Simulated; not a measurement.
Starting geometry of a relaxation: In2Cl4, start arrangement: direct bond, ends staggered.

```xyz
6

In     0.0000     0.0000    -1.4200
In     0.0000     0.0000     1.4200
Cl     2.1131     0.0000    -2.6400
Cl    -2.1131     0.0000    -2.6400
Cl     0.0000     2.1131     2.6400
Cl     0.0000    -2.1131     2.6400
```
Charge 0, spin multiplicity 1.

Q: Where does a relaxation with B3LYP (VWN5)-D3(BJ)/def2-TZVP with def2 ECPs, restricted take it?

A: After 5 energy evaluations the energy has fallen by 5.97 kcal/mol and the network of the start is kept, and the end is three-dimensional, 5 bonds (4 Cl with 1 neighbour, 2 In with 3 neighbours), SMILES [Cl][In]([Cl])[In]([Cl])[Cl]. The end point (D2d): very flat minimum (lowest mode 14 cm⁻¹; its symmetry is not resolved).

Final geometry:
```xyz
6

In     0.0000     0.0000    -1.3820
In     0.0000     0.0000     1.3820
Cl     1.9674     0.0000    -2.6485
Cl    -1.9674     0.0000    -2.6485
Cl     0.0000     1.9674     2.6485
Cl     0.0000    -1.9674     2.6485
```

Spin–orbit coupling is left out, which matters for heavy atoms. Bonds are judged by distance (1.2 times the sum of covalent radii, 1.32 for bridging hydrogen, 1.5 where pieces are held stiffly; atoms across a flat four-ring of two O, N, S or halogen bridges, and doubly bridged s-block atoms, are not joined).
